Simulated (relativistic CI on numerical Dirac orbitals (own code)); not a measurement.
Cn XLVIII: sensitivity of the levels to the model

Base calculation: Dirac-Coulomb-Breit CI, separate exchange-only KLI orbitals for each configuration, QED by a radiative potential, unscaled Slater integrals.

Configuration list (outside the closed core [Kr] 4d10): 4f14 5s2 5p3, 4f14 5s2 5p2 5d, 4f14 5s 5p4, 4f14 5s2 5p 5d2, 4f14 5p5, 4f14 5s2 5p2 5f, 4f14 5s 5p3 5d, 4f14 5s2 5p2 5g, 4f14 5s2 5p 5f2, 4f14 5s 5p3 5f, 4f14 5p3 5d2, 4f12 5s2 5p5, 4f14 5s2 5p 5d 5f, 4f14 5s 5p3 5g, 4f14 5s2 5p2 6s, 4f13 5s2 5p4. Levels of other configurations are missing.

Variants: (1) QED terms removed; (2) only the first 3 configurations. Shifts of the energy above 4f14 5s2 5p3 2P°_3/2, in eV, for the lowest level and the first level of each name with at least 55 % of one term (blank where a level changes its place among those of its configuration and J or its character, or is not in the variant):

| Level | Base | Δ(1) | Δ(2) |
| --- | --- | --- | --- |
| 4f14 5s2 5p3 2P°_3/2 | 0.000 | 0.000 | 0.000 |
| 4f14 5s2 5p3 4S°_3/2 | 262.244 | +0.071 | +0.456 |
| 4f14 5s2 5p3 2D°_5/2 | 266.701 | +0.072 | +0.779 |
| 4f14 5s2 5p3 2P°_1/2 | 273.142 | +0.072 | +1.001 |
| 4f14 5s 5p4 4P_5/2 | 376.701 | +1.791 | -1.551 |
| 4f14 5s 5p4 2S_1/2 | 391.311 | +1.775 | -1.602 |
| 4f14 5s2 5p2 5d 4D_1/2 | 432.732 | +0.628 | -0.917 |
| 4f14 5s2 5p2 5d 2G_9/2 | 480.944 | +0.548 | -0.785 |
| 4f14 5s2 5p2 5d 2F_7/2 | 495.196 | +0.549 | -0.453 |
| 4f14 5s 5p4 4P_3/2 | 642.673 | +1.858 | -1.459 |
| 4f14 5s 5p4 2D_5/2 | 651.472 | +1.854 | -1.355 |
| 4f14 5s 5p4 2P_1/2 | 661.670 | +1.851 | -1.481 |

At this charge energies of transitions that change n are usually good to better than 1 %, and those within a shell (Δn = 0) to a few per cent.

Ionisation energy from the two ground configurations alone: base 1979.99 eV; QED terms removed 1980.44 eV.

LS names give the leading component of a level, which can be under half, so a name can repeat, a term be missing and a line seem to break the LS rules.

Cost: 3 timed runs behind this needed 0.14 to 0.93 s of wall time each, on one thread (processor not recorded).
